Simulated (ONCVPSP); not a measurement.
revPBE ONCV dataset for Rh (Z = 45), scalar-relativistic all-electron reference.

ONCVPSP 4.0.1 was run on this input:

```
# ATOM AND REFERENCE CONFIGURATION
# atsym  z   nc   nv     iexc    psfile
  Rh 45.00    6    4  -102130      upf
#
#   n    l    f
    1    0    2.00
    2    0    2.00
    2    1    6.00
    3    0    2.00
    3    1    6.00
    3    2   10.00
    4    0    2.00
    4    1    6.00
    4    2    8.50
    5    0    0.50
#
# PSEUDOPOTENTIAL AND OPTIMIZATION
# lmax
    2
#
#   l,   rc,      ep,       ncon, nbas, qcut
    0    1.80    0.00    4    8    6.50
    1    1.55    0.00    5   10   10.70
    2    1.55    0.00    4    8   10.50
#
# LOCAL POTENTIAL
# lloc, lpopt,  rc(5),   dvloc0
    4    1    1.40    6.00
#
# VANDERBILT-KLEINMAN-BYLANDER PROJECTORs
# l, nproj, debl
    0    2    1.20
    1    1    1.70
    2    2    3.00
#
# MODEL CORE CHARGE
# icmod, fcfact, rcfact
    3    3.50    1.65
#
# LOG DERIVATIVE ANALYSIS
# epsh1, epsh2, depsh
   -4.00    5.00    0.02
#
# OUTPUT GRID
# rlmax, drl
    6.00    0.01
#
# TEST CONFIGURATIONS
# ncnf
    4
# nvcnf
#   n    l    f
    4
    4    0    2.00
    4    1    6.00
    4    2    8.00
    5    0    1.00
#
    4
    4    0    2.00
    4    1    6.00
    4    2    8.00
    5    0    0.00
#
    4
    4    0    2.00
    4    1    6.00
    4    2    7.00
    5    0    0.00
#
    4
    4    0    2.00
    4    1    6.00
    4    2    7.00
    5    0    2.00
#
```

Command:

```bash
oncvpsp.x < Rh.dat > Rh.out
```

Resulting log (shortened: citation, most of the input echo, consistency checks and plot data are left out):

```
ONCVPSP  (Optimized Norm-Conservinng Vanderbilt PSeudopotential)
scalar-relativistic version 4.0.1

#   n    l    f        energy (Ha)
    1    0    2.00    -8.4663911E+02
    2    0    2.00    -1.2268522E+02
    2    1    6.00    -1.0993072E+02
    3    0    2.00    -2.1871620E+01
    3    1    6.00    -1.7678870E+01
    3    2   10.00    -1.0979813E+01
    4    0    2.00    -2.9691182E+00
    4    1    6.00    -1.7929535E+00
    4    2    8.50    -1.7029410E-01
    5    0    0.50    -1.3596541E-01

Reference configufation results
  iterations    33
  all-electron total energy (Ha)   -4.78435414D+03

Begin loop to  construct optimized pseudo wave functions
and semi-local pseudopoentials for all angular momenta

Calculating optimized projector #   1

 for l=   0

    Fraction of norm inside rc  0.979416
    Optimizing pswf for qcut=   6.51 a_B^-1,  ecut=  21.18 Ha
    Residual kinetic energy error=  5.32D-06 Ha

    Energy error per electron        Cutoff
         Ha          eV             Ha
         0.01000     0.27211        5.81
         0.00100     0.02721       13.42
         0.00010     0.00272       17.33
         0.00001     0.00027       20.36

Calculating optimized projector #   2

 for l=   0

    Fraction of norm inside rc  0.071627
    Optimizing pswf for qcut=   6.51 a_B^-1,  ecut=  21.18 Ha
    Residual kinetic energy error=  1.07D-05 Ha

    Energy error per electron        Cutoff
         Ha          eV             Ha
         0.01000     0.27211        4.54
         0.00100     0.02721       12.49
         0.00010     0.00272       17.52
         0.00001     0.00027       21.52

Calculating optimized projector #   1

 for l=   1

    Fraction of norm inside rc  0.881681
    Optimizing pswf for qcut=  10.71 a_B^-1,  ecut=  57.31 Ha
    Residual kinetic energy error=  1.64D-07 Ha

    Energy error per electron        Cutoff
         Ha          eV             Ha
         0.01000     0.27211       25.50
         0.00100     0.02721       35.96
         0.00010     0.00272       43.19
         0.00001     0.00027       48.91

   Wellstate for l =  2  n =  6
     eigenvalue =   2.8297
     asymptotic potential =   3.3297
     half-point radius =  3.2777

Calculating optimized projector #   1

 for l=   2

    Fraction of norm inside rc  0.557266
    Optimizing pswf for qcut=  10.49 a_B^-1,  ecut=  55.03 Ha
    Residual kinetic energy error=  2.36D-08 Ha

    Energy error per electron        Cutoff
         Ha          eV             Ha
         0.01000     0.27211       21.79
         0.00100     0.02721       29.38
         0.00010     0.00272       36.42
         0.00001     0.00027       42.07

Calculating optimized projector #   2

 for l=   2

    Fraction of norm inside rc  0.093908
    Optimizing pswf for qcut=  10.49 a_B^-1,  ecut=  55.03 Ha
    Residual kinetic energy error=  3.13D-08 Ha

    Energy error per electron        Cutoff
         Ha          eV             Ha
         0.01000     0.27211       22.55
         0.00100     0.02721       30.46
         0.00010     0.00272       37.69
         0.00001     0.00027       43.72

Construct Vanderbilt / Kleinmman-Bylander projectors

B matrix Hermiticity error, ll=   0
   1   2    2.7673E-04

  Orthonormal projector coefficients  1.6077E+00 -1.2010E+00

B matrix Hermiticity error, ll=   2
   1   2   -3.0376E-04

  Orthonormal projector coefficients -5.4125E+00 -1.3489E+00

Model core correction analysis
  based on d2Exc/dn_idn_j

d2excae - all-electron derivatives

   -3.471432D-02   -3.065100D-02   -1.688442D-02   -1.431292D-03
   -3.065124D-02   -2.847477D-02   -1.780406D-02   -1.756920D-03
   -1.688471D-02   -1.780421D-02   -1.780038D-02   -9.129067D-03
   -1.431156D-03   -1.756414D-03   -9.129027D-03   -2.994329D-02

d2excps - pseudofunction derivatives with no core correction

   -5.126105D-02   -3.187473D-02   -1.680575D-02   -2.666809D-03
   -3.187580D-02   -3.084048D-02   -1.902771D-02   -1.822312D-03
   -1.680585D-02   -1.902788D-02   -1.833551D-02   -9.136177D-03
   -2.668612D-03   -1.821812D-03   -9.136138D-03   -3.002199D-02

rms 2nd derivative error    4.248191E-03

rmatch, rhocmatch    0.6580   19.6367

Teter function model core charge with specified parameters

d2excps - pseudofunction derivatives with core correction

   -2.802413D-02   -2.386725D-02   -1.389536D-02   -1.269116D-03
   -2.386718D-02   -2.520917D-02   -1.676616D-02   -1.439489D-03
   -1.389536D-02   -1.676622D-02   -1.745465D-02   -9.007555D-03
   -1.268950D-03   -1.438967D-03   -9.007516D-03   -2.993180D-02

rms 2nd derivative error    3.239349E-03

Pseudoatom total energy -111.523459

Diagnostic tests using Vanderbilt-Kleinman-Bylander pseudopotentials
  1 or more projectors used as specified by nproj input data

   l    rcore       rmatch      e in        delta e   norm test  slope test

   0   1.8084513   1.8633598  -2.9691182   0.0000031   1.0002306   1.0002100
   0   1.8084513   1.8633598  -0.1359654   0.0000016   1.0000212   1.0000159

   1   1.5572463   1.6045276  -1.7929535  -0.0000050   0.9999946   1.0000026

   2   1.5572463   1.6045276  -0.1702941  -0.0000027   1.0000772   1.0000779
   2   1.5572463   1.6045276   2.8297059   0.0000369   1.0003181   1.0003181

 Testing for bound ghosts
   n   l    E NL Schr. Eq   E Basis Diag.   E Cutoff

   1   0       -2.969115       -2.969115     81.11
   2   0       -0.135964       -0.090562     81.11

   2   1       -1.792958       -1.792947    163.44

   3   2       -0.170297       -0.162989    141.92

 Testing for highly-localized positive-energy ghosts
       l    <radius>/rc     E Basis Diag.   E Cutoff

Test configuration 0

   n   l     f        eae           eps        diff
   1   0  2.0000 -846.63910639
   2   0  2.0000 -122.68521603
   2   1  6.0000 -109.93072467
   3   0  2.0000  -21.87162027
   3   1  6.0000  -17.67886986
   3   2 10.0000  -10.97981274
   4   0  2.0000   -2.96911824   -2.96911512    3.12D-06
   4   1  6.0000   -1.79295348   -1.79295847   -4.99D-06
   4   2  8.5000   -0.17029410   -0.17029682   -2.72D-06
   5   0  0.5000   -0.13596541   -0.13596383    1.58D-06

    Total energies and differences
      AE_ref= -4.78435414D+03  AE_tst= -4.78435414D+03  dif=  0.00D+00
      PS_ref= -1.11523459D+02  PS_tst= -1.11523459D+02  dif=  6.11D-13
      PSP excitation error= -6.11D-13

Test configuration 1

   n   l     f        eae           eps        diff
   1   0  2.0000 -846.69967032
   2   0  2.0000 -122.74911846
   2   1  6.0000 -109.99439880
   3   0  2.0000  -21.93492080
   3   1  6.0000  -17.74218086
   3   2 10.0000  -11.04336679
   4   0  2.0000   -3.02926656   -3.02844233    8.24D-04
   4   1  6.0000   -1.85077323   -1.85061899    1.54D-04
   4   2  8.0000   -0.21607959   -0.21613737   -5.78D-05
   5   0  1.0000   -0.15413693   -0.15408410    5.28D-05

    Total energies and differences
      AE_ref= -4.78435414D+03  AE_tst= -4.78433016D+03  dif=  2.40D-02
      PS_ref= -1.11523459D+02  PS_tst= -1.11499481D+02  dif=  2.40D-02
      PSP excitation error=  3.91D-06

Test configuration 2

   n   l     f        eae           eps        diff
   1   0  2.0000 -846.98029345
   2   0  2.0000 -123.02562773
   2   1  6.0000 -110.27114098
   3   0  2.0000  -22.21271753
   3   1  6.0000  -18.01996407
   3   2 10.0000  -11.32081125
   4   0  2.0000   -3.31076299   -3.31110664   -3.44D-04
   4   1  6.0000   -2.13360294   -2.13370067   -9.77D-05
   4   2  8.0000   -0.49585823   -0.49586003   -1.80D-06

    Total energies and differences
      AE_ref= -4.78435414D+03  AE_tst= -4.78406079D+03  dif=  2.93D-01
      PS_ref= -1.11523459D+02  PS_tst= -1.11230077D+02  dif=  2.93D-01
      PSP excitation error= -3.11D-05

Test configuration 3

   n   l     f        eae           eps        diff
   1   0  2.0000 -847.47754371
   2   0  2.0000 -123.52710044
   2   1  6.0000 -110.77232273
   3   0  2.0000  -22.71197095
   3   1  6.0000  -18.51922031
   3   2 10.0000  -11.82053873
   4   0  2.0000   -3.79897974   -3.79926345   -2.84D-04
   4   1  6.0000   -2.61550214   -2.61547364    2.85D-05
   4   2  7.0000   -0.94299189   -0.94299479   -2.90D-06

    Total energies and differences
      AE_ref= -4.78435414D+03  AE_tst= -4.78334697D+03  dif=  1.01D+00
      PS_ref= -1.11523459D+02  PS_tst= -1.10516216D+02  dif=  1.01D+00
      PSP excitation error= -6.98D-05

Test configuration 4

   n   l     f        eae           eps        diff
   1   0  2.0000 -846.83786669
   2   0  2.0000 -122.89564367
   2   1  6.0000 -110.14038917
   3   0  2.0000  -22.07901775
   3   1  6.0000  -17.88630067
   3   2 10.0000  -11.18818042
   4   0  2.0000   -3.16300949   -3.16051080    2.50D-03
   4   1  6.0000   -1.97864803   -1.97819735    4.51D-04
   4   2  7.0000   -0.31751938   -0.31778800   -2.69D-04
   5   0  2.0000   -0.19249106   -0.19233895    1.52D-04

    Total energies and differences
      AE_ref= -4.78435414D+03  AE_tst= -4.78423744D+03  dif=  1.17D-01
      PS_ref= -1.11523459D+02  PS_tst= -1.11406566D+02  dif=  1.17D-01
      PSP excitation error= -1.93D-04
```

The run took about 5.3 s on one core of a shared server CPU.
